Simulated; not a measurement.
`CBC(C)Cl` + `BNC` → `BN(C)BC` + `CCCl`  (ligand exchange at a B–C bond)

Gas-phase electronic energies from the program, PBE0-D4/def2-TZVP geometries. CCSD(T)/CBS is the MP2 limit (def2-TZVPP, def2-QZVPP) plus CCSD(T) − MP2 in def2-TZVPP, frozen cores. DFT in def2-TZVPP. One conformer a species, not always the lowest. Close contacts that the SMILES don't draw, and that count in the energies: Cl···B 2.30 Å in `CBC(C)Cl`.

`CBC(C)Cl`:

```xyz
13

C     1.241   -1.237   -0.076
B    -0.308   -1.051   -0.140
C    -1.013    0.342    0.026
C    -0.289    1.650   -0.102
Cl   -1.174   -0.164    1.791
H     1.794   -0.408    0.371
H     1.592   -1.340   -1.113
H     1.529   -2.164    0.426
H    -1.020   -1.983   -0.383
H    -2.040    0.399   -0.333
H    -0.185    1.882   -1.167
H    -0.837    2.469    0.368
H     0.710    1.604    0.332
```

`BNC`:

Cartesian coordinates in Å:
```
B -1.012 0.633 0.747
N 0.123 -0.116 0.497
C 0.698 -0.418 -0.793
H -1.614 1.100 -0.179
H -1.361 0.792 1.881
H 0.631 -0.511 1.273
H 0.089 0.046 -1.569
H 1.718 -0.031 -0.879
H 0.727 -1.496 -0.978
```

`BN(C)BC`:

Z-matrix (Å, degrees):
```
C
N 1 1.461
H 1 1.092 2 111.1
H 1 1.092 2 111.1 3 120.1
H 1 1.089 2 109.8 3 -119.9
B 2 1.433 1 120.0 3 -61.0
B 2 1.414 1 119.8 3 119.0
C 6 1.562 2 124.1 1 -0.3
H 6 1.197 2 116.2 1 -179.7
H 7 1.199 2 119.3 1 0.1
H 7 1.193 2 119.2 1 -179.9
H 8 1.091 6 116.5 2 5.4
H 8 1.097 6 108.6 2 -116.7
H 8 1.095 6 109.8 2 129.3
```

`CCCl`:

```xyz
8

C    -0.314    0.270   -0.681
C     0.421   -0.212    0.543
Cl   -0.713   -0.750    1.816
H     0.407    0.592   -1.439
H    -0.961    1.115   -0.442
H    -0.929   -0.524   -1.107
H     1.029    0.575    0.988
H     1.061   -1.066    0.323
```

```
             level  ΔE (kJ/mol)
         r2SCAN-D4        -79.2
           ωB97M-V        -84.5
            r2SCAN        -79.4
     HF/def2-TZVPP       -105.6
    MP2/def2-TZVPP        -86.8
   CCSD/def2-TZVPP        -89.8
CCSD(T)/def2-TZVPP        -86.3
     HF/def2-QZVPP       -106.6
```

**Question.** What does CCSD(T)/CBS give? (An estimate is asked.)

**Answer.** Computed: -87.3 kJ/mol. The listed levels differ from it by 8.1, 2.8, 7.9, -18.3, 0.5, -2.5, 1.0, -19.3 kJ/mol.

Largest T1 diagnostic among the species: 0.012.

From PBE to PBE0 (25 % exact exchange), in def2-TZVPP and without D4, ΔE moves by −6.7 kJ/mol. In def2-TZVPP, CCSD(T) changes the Hartree–Fock value by +19.4 kJ/mol (the triples alone add +3.5 kJ/mol) and MP2 changes it by +18.8 kJ/mol.

CCSD(T)/CBS has its own doubt, a few kJ/mol and more with outer-core shells, so smaller differences from it don't rank the levels.

Wall times of runs on species here (8 to 14 atoms): PBE0-D4/def2-TZVPP single point (4 runs), 0.85 to 5.5 s each; r2SCAN-D4/def2-TZVPP single point (4 runs), 1.5 to 9 s each; wB97M-V/def2-TZVPP single point (4 runs), 3 to 22 s each; PBE0-D4/def2-TZVP relaxation (4 runs), 4.7 to 46 s each; PBE0-D4/def2-TZVP vibrational analysis (2 runs), 28 to 66 s each; CCSD(T)/def2-TZVPP single point (4 runs), 10 s to 5.8 min each. They ran on 2 to 4 threads of various Arm Neoverse processors. The hosts were shared with other jobs. The program was a development build.
